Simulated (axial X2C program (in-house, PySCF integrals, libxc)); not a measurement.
**Spin–orbit effects down a group: molecules with Si (ions), PBE0**

All values come from calculations with an in-house relativistic program for diatomic molecules, spin-free (one-electron X2C) or two-component (2c: spin–orbit coupling with atomic mean-field Coulomb and Gaunt terms, which also bring small scalar terms), in Dyall basis sets with cores contracted in-house; open shells are unrestricted.

Basis sets: Ba dyall-cv3z, Be dyall-cv3z, Ca dyall-cv3z, Mg dyall-cv3z, Ra dyall-cv3z, Si dyall-v3z, Sr dyall-cv3z.

| molecule | spin-free state | Re (Å) | ωe (cm⁻¹) | De (eV) | 2c state | Re 2c (Å) | ωe 2c (cm⁻¹) | De 2c (eV) |
| --- | --- | --- | --- | --- | --- | --- | --- | --- |
| BeSi⁺ | M_S = 1/2, Λ = 1 | 2.282 | 464.4 | 2.14 | Ω = 1/2 | 2.284 | 463.4 | 2.14 |
| MgSi⁺ | M_S = 1/2, Λ = 1 | 2.699 | 279.3 | 1.75 | Ω = 1/2 | 2.699 | 279.1 | 1.76 |
| CaSi⁺ | M_S = 3/2, Λ = 0 | 2.647 | 330.5 | 1.73 | Ω = 3/2 | 2.647 | 330.5 | 1.73 |
| SrSi⁺ | M_S = 3/2, Λ = 0 | 2.790 | 277.9 | 1.67 | Ω = 3/2 | 2.790 | 277.9 | 1.67 |
| BaSi⁺ | M_S = 3/2, Λ = 0 | 2.907 | 259.7 | 2.20 | Ω = 3/2 | 2.906 | 259.8 | 2.21 |
| RaSi⁺ | M_S = 3/2, Λ = 0 | 3.007 | 240.9 | 1.65 | Ω = 3/2 | 3.002 | 241.9 | 1.66 |

Q: Work out the shifts from the spin-free to the two-component result.

A: 

```tsv
molecule	2c state	ΔRe (Å)	Δωe (cm⁻¹)	ΔDe (eV)
BeSi⁺	Ω = 1/2	0.002	-1.0	0.00
MgSi⁺	Ω = 1/2	0.000	-0.2	0.01
CaSi⁺	Ω = 3/2	0.000	0.0	0.00
SrSi⁺	Ω = 3/2	0.000	0.0	0.00
BaSi⁺	Ω = 3/2	-0.001	0.1	0.01
RaSi⁺	Ω = 3/2	-0.005	1.0	0.01
```

Shifts of one unit in the last digit are rounding.

Fragments in 2c: Si+ + Be, Si + Mg+, Ca+ + Si, Sr+ + Si, Ba+ + Si, Ra+ + Si. Each entry is the lowest single determinant of a limited PBE0 search at one distance. De goes to single-determinant-based atoms at the same level (for ions the charge split of lowest energy) and is withheld (n/a) where an atom does not fit its ground term or J level. Main or longest-lived isotopes. One determinant is a doubtful description, or other states lie close, for MgSi⁺, CaSi⁺, SrSi⁺, BaSi⁺, RaSi⁺; these need not be ground states, and all values refer to the states named. With several unpaired electrons the Ω given is that of one determinant, not necessarily of the lowest component. Some light 2c atoms are not at their ground J level, so De misses part of their lowering (0.04 eV or less). The functionals have no current term, which raises determinants with orbital currents.

Timing: 12 timed runs behind this (inputs of 2 atoms) needed 1.7 to 14 s of wall time each (median 4.9 s), on one thread of Arm Neoverse V1 or Arm Neoverse V2. The hosts were shared with other jobs, which can slow a run.
